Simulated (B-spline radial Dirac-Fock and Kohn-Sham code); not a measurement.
## Form factor and incoherent scattering function of Hs⁷³⁺

System: the Hs⁷³⁺ ion in the configuration 1s2 2s2 2p6 3s2 3p6 3d10 4s2 4p5 (predicted ground configuration).

Method: Dirac-Fock densities. Computed with a radial B-spline solver. f₀ is the Fourier transform of the spherical electron density, S the Waller-Hartree incoherent function, and s = sin θ/λ. The electron scattering factor follows from the Mott-Bethe formula f_e = 0.023934 Å⁻¹·(Z − f₀)/s².

```
s (Å⁻¹)      f₀       S  f_e (Å)
      0  35.000   0.000        –
   0.09  34.956   0.045  215.830
   0.11  34.935   0.067  144.524
   0.13  34.909   0.093  103.512
   0.15  34.879   0.124   77.781
   0.17  34.845   0.158   60.584
    0.2  34.786   0.219   43.808
   0.24  34.692   0.313   30.461
   0.28  34.583   0.424   22.413
   0.33  34.423   0.584   16.171
   0.39  34.199   0.807   11.613
   0.46  33.894   1.105    8.382
   0.54  33.493   1.491    6.115
   0.63  32.978   1.977    4.524
   0.75  32.199   2.691    3.225
   0.88  31.251   3.528    2.372
   1.03  30.054   4.542    1.758
   1.21  28.517   5.784    1.299
   1.42  26.658   7.219    0.966
   1.67  24.456   8.864    0.717
   1.96  22.040  10.650    0.536
   2.31  19.442  12.607    0.397
   2.71  16.942  14.563    0.297
```

f₀ starts at the number of electrons, 35, and has fallen to half at s ≈ 2.62 Å⁻¹. The sum of ⟨r²⟩ over the electrons is 0.7303 bohr². For an ion f_e diverges as s goes to zero, because of the net charge.
